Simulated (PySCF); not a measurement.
**Electric field gradients and quadrupole coupling constants**

In(CNMe)Cl3, C2H3Cl3InN.
Geometry (PBE0-D3(BJ)/def2-SVP, Å), atoms numbered from 1 in this order:
```
atom  x, y, z in Å
In1    0.199    0.037   -2.542
C2     0.100    0.007   -0.195
N3    -0.005   -0.018    0.957
C4    -0.148   -0.051    2.358
H5    -1.216   -0.088    2.613
H6     0.301    0.853    2.792
H7     0.356   -0.943    2.755
Cl8    2.519    0.065   -2.894
Cl9   -1.001    2.015   -2.917
Cl10  -0.981   -1.954   -2.924
```

Field gradients from the PBE0/pcSseg-1 (def2-TZVP on In) density (PySCF, non-relativistic but for the core potentials past Kr), principal values in atomic units, ordered |Vxx| ≤ |Vyy| ≤ |Vzz|:

```csv
atom,Vxx,Vyy,Vzz
N3,-0.0255,-0.0290,0.0545
Cl8,-1.0379,-1.1548,2.1927
Cl9,-1.0082,-1.1377,2.1459
Cl10,-1.0109,-1.1329,2.1437
```

Question: Find the asymmetry η = (Vxx − Vyy)/Vzz and the couplings χ = eQV/h (234.96 MHz × Q in barn × V in au), with Q(14N) = 0.02044 b, Q(35Cl) = −0.0817 b.

Answer: 
| atom | environment | nucleus | η | χzz (MHz) | χxx (MHz) | χyy (MHz) |
| --- | --- | --- | --- | --- | --- | --- |
| N3 | nitrogen bonded to 2 C | 14N | 0.07 | 0.262 | -0.122 | -0.139 |
| Cl8 | chlorine bonded to In | 35Cl | 0.05 | -42.09 | 19.92 | 22.17 |
| Cl9 | chlorine bonded to In | 35Cl | 0.06 | -41.19 | 19.35 | 21.84 |
| Cl10 | chlorine bonded to In | 35Cl | 0.06 | -41.15 | 19.41 | 21.75 |

The tensor is traceless: Vxx + Vyy + Vzz = 0.

Question: What is Vzz at Cl8 in SI units (1 au = 9.71736 × 10²¹ V/m²)?

Answer: 2.1927 au = 21.307 × 10²¹ V/m².

Question: What couplings would deuterons (Q(2H) = 0.00286 b) have in place of the hydrogens, at this geometry?

Answer: 
| atom | bonded to | bond length (Å) | Vzz (au) | η | χzz (kHz) |
| --- | --- | --- | --- | --- | --- |
| H5 | C4 | 1.099 | 0.2810 | 0.08 | 189 |
| H6 | C4 | 1.099 | 0.2816 | 0.08 | 189 |
| H7 | C4 | 1.099 | 0.2816 | 0.08 | 189 |

Geometry: PBE0-D3(BJ)/def2-SVP; no solvent, vibrations or thermal averaging. Atoms past krypton carry effective core potentials; spin–orbit coupling is left out. With so small a basis the couplings can be 20 % off.

The PBE0/pcSseg-1 In:def2-TZVP NMR shielding run behind this (10 atoms in its input) took 20 s on one thread of AMD EPYC 9B45, with a peak memory of 1.1 GiB. The host was shared with other jobs.
